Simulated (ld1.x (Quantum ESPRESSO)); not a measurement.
Building the PAW potential for neptunium (PBE, scalar-relativistic).

- Element: neptunium (Np)
- Generator: ld1.x (Quantum ESPRESSO) 7.5
- Type: PAW
- Functional: PBE
- Relativity: scalar-relativistic
- Frozen core: [Rn]
- Valence charge: 7
- Reference configuration: 5f4 6d1 7s0.5 7p0 (charge +1.5)
- Partial waves: 7s (bound): rcut 2.85, rcutus 3.65 bohr; 7s channel at 3.7 Ry: rcut 2.85, rcutus 3.65 bohr; 7p (bound, empty): rcut 3.40, rcutus 4.70 bohr; 7p channel at 0.1 Ry: rcut 3.40, rcutus 4.70 bohr; 6d (bound): rcut 1.95, rcutus 2.65 bohr; 6d channel at 0.65 Ry: rcut 1.95, rcutus 2.65 bohr; 5f (bound): rcut 1.05, rcutus 1.30 bohr; 5f channel at -0.3 Ry: rcut 1.05, rcutus 1.30 bohr
- Local potential: all-electron potential smoothed inside 1.35 bohr (lloc = -2)
- Core correction: Bessel-smoothed model core inside 0.60 bohr
- Augmentation charge: BESSEL, radius 0.80 bohr

All-electron outer shells of the reference configuration (PBE, scalar-relativistic, ld1.x):

| shell | level (eV) | outermost node (bohr) | outermost maximum (bohr) |
| --- | --- | --- | --- |
| 6s | -59.60 | 0.76 | 1.32 |
| 6p | -33.61 | 0.87 | 1.58 |
| 5f | -13.86 | 0.43 | 1.02 |
| 7s | -12.24 | 1.70 | 3.21 |
| 6d | -11.02 | 1.05 | 2.26 |
| 7p | -7.74 | 2.12 | 4.23 |

Calculated quality:

```json
{
 "Ghost test": "ghost state, extra bound levels that the all-electron valence spectrum of the same l lacks: p at -683.9 eV (s not tested); a true bound ghost makes a file unfit for plane-wave use (spherical-Bessel basis up to 400 Ry, 20 bohr box)",
 "Configuration tests": "test run stopped at test 1 of 7 (negative rho)",
 "Lowest eigenvalue of the overlap operator": "-0.10 (s channel); it is negative, so in a basis up to 400 Ry S is not positive definite and the file is unfit for use"
}
```

Note: ghost state, extra bound levels that the all-electron valence spectrum of the same l lacks: p at -683.9 eV (s not tested). A true bound ghost makes a file unfit for plane-wave use. Its overlap operator is not positive definite in a basis up to 400 Ry (lowest eigenvalue s -0.10), so the file is unfit for use: the generalised eigenproblem breaks down once the basis is large enough, and its test numbers describe a broken file.

Generation and tests took about 1.6 s on one core of a shared server CPU.
